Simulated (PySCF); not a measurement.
# Trend along the chalcogens: MAt molecules

r²SCAN with triple-zeta basis sets in PySCF, for the lowest determinant that a PBE0 search found; no spin–orbit coupling. De refers to high-spin ground-configuration atoms. A positive dipole means M(−)At(+).

| M | basis | state (unpaired electrons) | Re (Å) | ωe (cm⁻¹) | De (eV) | μ (D) |
| --- | --- | --- | --- | --- | --- | --- |
| O | def2-TZVPP | doublet (π ↑) | 1.980 | 630 | 2.47 | 2.83 |
| S | x2c-TZVPPall | doublet (π ↑) | 2.400 | 378 | 2.43 | 1.73 |
| Se | def2-TZVPP | doublet (π ↑) | 2.543 | 243 | 2.23 | 1.25 |

The shortest bond is that of AtO (1.980 Å), the longest that of AtSe (2.543 Å).

The rows differ in basis set, which adds steps of its own.

Down a group the atoms grow and get heavier, so bonds lengthen and wavenumbers fall; this series shows no clear exception.

These are scalar-relativistic numbers at best; spin–orbit coupling would shift them, the dissociation energy most. States were picked by a PBE0 search and need not be the measured ground states.
